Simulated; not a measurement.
Species: neutral moscovium. Configuration: [Rn] 5f14 6d10 7s2 7p3 (a chosen configuration; the ground configuration is not known).

Calculated with a radial shooting solver on a logarithmic mesh with Libxc functionals: scalar-relativistic Kohn-Sham, XLYP, spin-unpolarised, spherical densities, finite nucleus; Fermi nuclear charge, rms radius 6.1 fm (estimated from 0.836 A^(1/3) + 0.57 fm).

Energy parts (eV):
part                       energy
total                 -1372281.50
kinetic                1862350.87
electron-nucleus      -3698054.97
Hartree                 483078.82
exchange-correlation    -19656.22

Orbitals (lengths in bohr, moments of r in powers of bohr; <r^-3> diverges for s and p1/2):
orbital,occ.,eigenvalue (eV),<r^2>,<1/r>,<r^-3>
1s,2,-206878.6,0.0001275,201.3,-
2s,2,-42700.09,0.001846,47.48,-
2p,6,-31422.96,0.001988,32.57,132400
3s,2,-11524.91,0.01210,16.76,-
3p,6,-8528.662,0.01490,12.76,35280
3d,10,-6812.277,0.01282,11.41,2964
4s,2,-3341.425,0.05397,7.305,-
4p,6,-2373.376,0.06975,5.822,10360
4d,10,-1721.329,0.07538,5.189,824.2
4f,14,-1129.923,0.06765,4.818,193.5
5s,2,-894.0843,0.2060,3.471,-
5p,6,-569.5548,0.2808,2.797,3025
5d,10,-329.5041,0.3576,2.394,214.6
5f,14,-111.6857,0.4973,1.973,38.19
6s,2,-176.3102,0.8257,1.605,-
6p,6,-85.6970,1.296,1.230,650.9
6d,10,-21.5435,2.473,0.8810,29.73
7s,2,-18.3300,4.750,0.6256,-
7p,3,-4.1577,12.68,0.3811,51.38

The highest occupied level is 7p at -4.158 eV. The electron density at the nucleus is 5.388e+07 e/bohr^3 (large components only).

The calculation behind this needed 0.28 s of wall time on one thread (processor not recorded).
